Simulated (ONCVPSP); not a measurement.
## PBE ONCV dataset for sulfur, scalar-relativistic all-electron reference.

- Element: S (Z = 16)
- Generator: ONCVPSP 4.0.1
- Type: optimised norm-conserving Vanderbilt (ONCV)
- Functional: PBE
- Relativity: scalar-relativistic
- Frozen core: [Ne]
- Valence charge: 6
- Reference configuration: 3s2 3p4
- Partial waves: 3s: rc 1.10 bohr, ncon 4, nbas 9, qcut 6.5 1/bohr, 2 projectors, debl 2.8 Ha; 3p: rc 1.20 bohr, ncon 3, nbas 6, qcut 7.4 1/bohr, 1 projector; d scattering state at 0.43 Ha: rc 1.20 bohr, ncon 3, nbas 6, qcut 7.7 1/bohr, 1 projector
- Local potential: polynomial inside 1.05 bohr (lpopt 5, dvloc0 0 Ha)
- Core correction: Teter function, fcfact 2.5, rcfact 1.55

(1) Does this generation succeed?

Results:

(1) No. ONCVPSP 4.0.1 stopped with "optimize: ERROR ps0norm > uunorm, code will stop": the continuity conditions at rc already need more norm inside rc than the all-electron wave has, so norm conservation cannot be met. It happened in the s channel.

The ONCVPSP run behind this lasted 0.34 s of wall time on one thread (processor not recorded).
